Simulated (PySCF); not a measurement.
B3LYP has the VWN-RPA correlation part, as in Gaussian. Delta-SCF ions had no search for a lower state. Excitations are Tamm–Dancoff values on a coarser integration grid. The basis has no diffuse functions, so Rydberg states are missing or too high.

Cartesian coordinates (Å):
```xyz
15

C     -2.1051    -0.6721     0.3510
C     -0.7906    -0.2002     0.9229
O     -0.2586    -0.7068     1.8842
C     -0.1059     0.9359     0.1535
C      0.7824     0.2799    -0.9106
C      2.1866    -0.0532    -0.4693
O      0.3404     0.0030    -2.0023
H     -2.4342    -1.5891     0.8562
H     -2.8665     0.1159     0.4771
H     -1.9957    -0.8383    -0.7332
H     -0.8440     1.5687    -0.3574
H      0.4944     1.5196     0.8644
H      2.6888    -0.6691    -1.2262
H      2.7545     0.8792    -0.3119
H      2.1534    -0.5734     0.5019
```
Charge 0, multiplicity 1.

**Question.** Predict the S1 excitation (TDA), total energy, HOMO–LUMO gap, dipole moment and vertical ionisation energy (Delta-SCF) from B3LYP-D3(BJ)/def2-TZVP // B3LYP-D3(BJ)/def2-SVP run with PySCF.

**Answer.** 
The S1 excitation (TDA) is 4.18 eV and the total energy comes out as -345.9592 Ha. The HOMO–LUMO gap is 5.60 eV and the dipole moment is 1.62 D. The vertical ionisation energy (Delta-SCF) is 9.34 eV.
